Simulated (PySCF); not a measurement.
The vertical singlet excitations below were computed for one of the candidates. Method used: TDDFT CAM-B3LYP/def2-SVPD, vertical, gas phase, core orbitals frozen in the response in PySCF 2.14.0, density-fitted response routines. Geometries: GFN2-xTB, one conformer each.

```csv
state,E (eV),f,"main configurations (H = HOMO, L = LUMO)"
S1,4.86,0.047,"H→L (86%), H-1→L+1 (11%)"
S2,5.61,0.085,"H→L+1 (79%), H-1→L (15%)"
S3,5.76,0.016,H→L+2 (87%)
S4,6.32,0.0003,"H→L+3 (74%), H→L+5 (11%)"
S5,6.49,0.267,"H-1→L (48%), H-1→L+1 (18%), H→L+1 (10%)"
S6,6.53,0.310,"H-1→L (26%), H→L+4 (25%), H→L+5 (17%)"
S7,6.63,0.338,"H-1→L+1 (45%), H→L+4 (17%), H-1→L+2 (10%)"
S8,6.80,0.0042,"H-1→L+3 (31%), H→L+4 (20%), H-1→L+2 (13%)"
```

Triplets computed (Tamm–Dancoff): 3.89, 4.02, 4.57 eV.

Task: Which candidate is it?
A. `[H]/N=C\C[Si@H](Cl)CC#N`
B. `N#CC[Si@@H](Cl)CCl`
C. `Clc1cc(ccc1)N`

Result: C. Its S1, at 4.86 eV, is the lowest among the candidates; the nearest of the others has S1 at 5.11 eV. S1 is HOMO→LUMO (86%), HOMO-1→LUMO+1 (11%). Löwdin shares by element: HOMO carbon 45% or more, nitrogen 25% (atoms not listed hold the other 31%); LUMO carbon 70% or more (atoms not listed hold the other 30%). At the same level the other candidates give, for their lowest levels:
- `N#CC[Si@@H](Cl)CCl`: 6.79 eV (f 0.017); 7.12 eV (f 0.003); 7.65 eV (f 0.014); 7.68 eV (f 0.027); 7.86 eV (f 0.017); T1 6.10 eV; HOMO -9.94, LUMO 0.50 eV
- `[H]/N=C\C[Si@H](Cl)CC#N`: 5.11 eV (f 0.001); 7.32 eV (f 0.002); 7.42 eV (f 0.104); 7.51 eV (f 0.042); 7.61 eV (f 0.008); T1 4.34 eV; HOMO -9.10, LUMO 0.37 eV

Shape of the structure used: `[NH2:1][c:2]1[cH:3][cH:4][cH:5][c:6]([Cl:7])[cH:8]1`: H–N1–C2–C3 21°, H–N1–C2–C3 163°.

Run times: 3 timed runs behind this (TDDFT CAM-B3LYP/def2-SVPD; inputs of 12 to 15 atoms) took 46 s to 1.7 min of wall time each, on one thread of Arm Neoverse N1 (where recorded). Some hosts were shared with other jobs, which can slow a run.
